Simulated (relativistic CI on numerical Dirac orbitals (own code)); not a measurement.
Sensitivity of the levels of Lv27+ to α and to the nuclear radius

These numbers are calculated, not measured: Dirac-Coulomb-Breit CI, orbitals from a KLI potential per configuration, derivatives by finite differences, unscaled Slater integrals, QED left out (own radial code, finite nucleus).

Configuration list (outside the closed core [Xe] 4f14 5d10): 5f⁸6s²6p, 5f¹⁰6s. The list is cut by size and lacks configurations that can hold low levels.

With x = (α/α₀)² − 1 an excitation energy changes as ω = ω₀ + qx; K = 2q/ω₀ is the relative enhancement. Terms are leading LS components, so labels can repeat. The field-shift factor is F = δν/δ⟨r²⟩ for the transition from the lowest level.

Lowest level 5f⁸6s²6p ⁶F°11/2.

```csv
Level,ω₀ (cm⁻¹),q (cm⁻¹),F (GHz/fm²)
5f⁸6s²6p ⁴D°7/2,8231.3,-1496,-6.84
5f⁸6s²6p ⁴H°13/2,9389.4,8702,-24.7
5f⁸6s²6p ⁴F°9/2,14665.6,3953,-20.4
5f¹⁰6s ⁶I17/2,24101.3,3.849e+06,-20700
5f⁸6s²6p ⁴P°3/2,29831.4,4571,-2.8
5f⁸6s²6p ⁴D°5/2,33516.4,7262,-9.47
5f¹⁰6s ⁴I15/2,49863.8,3.87e+06,-20900
5f⁸6s²6p ⁶F°9/2,52632.5,59520,80.2
5f¹⁰6s ⁴G11/2,55042.4,3.851e+06,-20700
5f⁸6s²6p ⁶G°11/2,57855.3,52240,70.3
5f⁸6s²6p ⁴D°1/2,57993.4,24740,21.7
5f¹⁰6s ⁴P5/2,63677.7,3.854e+06,-20800
5f⁸6s²6p ⁶D°5/2,64019.2,63560,68.9
5f⁸6s²6p ⁶F°7/2,67717.9,58660,69.6
5f⁸6s²6p ⁶G°13/2,69216.9,55910,55.4
5f¹⁰6s ⁴H13/2,69844.6,3.856e+06,-20700
5f¹⁰6s ²G9/2,71477.8,3.865e+06,-20800
5f¹⁰6s ²D3/2,71735.6,3.86e+06,-20800
5f⁸6s²6p ⁶F°11/2,75392.4,78120,25.8
5f¹⁰6s ⁴F9/2,78994.7,3.856e+06,-20700
5f⁸6s²6p ⁶F°3/2,80285.6,68420,67.4
5f⁸6s²6p ⁶D°1/2,80483.0,71300,55.8
5f⁸6s²6p ⁴I°9/2,81515.6,55030,63.1
```

At this charge transitions that keep the count of f electrons are usually good to a few per cent. Terms inside the open d or f shell come out 10 to 20 % too wide with unscaled integrals. Levels that differ in their count of f electrons can be misplaced by several ten thousand cm⁻¹, since the correlation energy of f electrons is missing or only estimated; rates across such gaps can be off by orders of magnitude.

Problem. Which transition from the lowest level has the largest |K|?

Solution. 5f¹⁰6s ⁶I17/2 at 24101.3 cm⁻¹, K = 319.
